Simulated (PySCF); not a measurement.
Ionisation energy of At⁷¹⁺ by level of theory

At⁷¹⁺ [Ne] 3s2 3p2 (3P) → At⁷²⁺ [Ne] 3s2 3p1 (2P), as a difference of total energies. Computed with PySCF 2.14 in an even-tempered Gaussian basis (17 s from 23 bohr⁻², ratio 2.5; 12 p from 30 bohr⁻², ratio 2.5; 4 d from 110 bohr⁻², ratio 2.7; 4 f from 170 bohr⁻², ratio 2.7), with scalar relativity by spin-free X2C-1e. Correlated levels: outer shells: 1s2 frozen; virtual orbitals above 40 to 60 times the deepest correlated orbital energy dropped. The calculations carry no spin-orbit coupling.

```json
{"method": "UHF", "ionisation energy (eV)": "8858.4"}
{"method": "MP2 (outer shells)", "ionisation energy (eV)": "8859.2"}
{"method": "SCS-MP2 (outer shells)", "ionisation energy (eV)": "8859.0"}
{"method": "CCSD (outer shells)", "ionisation energy (eV)": "8859.2"}
{"method": "CCSD(T) (outer shells)", "ionisation energy (eV)": "8859.2"}
```

Spin-orbit coupling is strong in these open shells (close to jj coupling). The scalar numbers leave it out and a first-order estimate fails, so it can dominate the gap to the real levels.

Breit and QED terms and the two-electron picture change are absent.

For comparison: 9330 ± 60 eV (theoretical estimate listed by NIST; NIST Atomic Spectra Database, ionization energies).
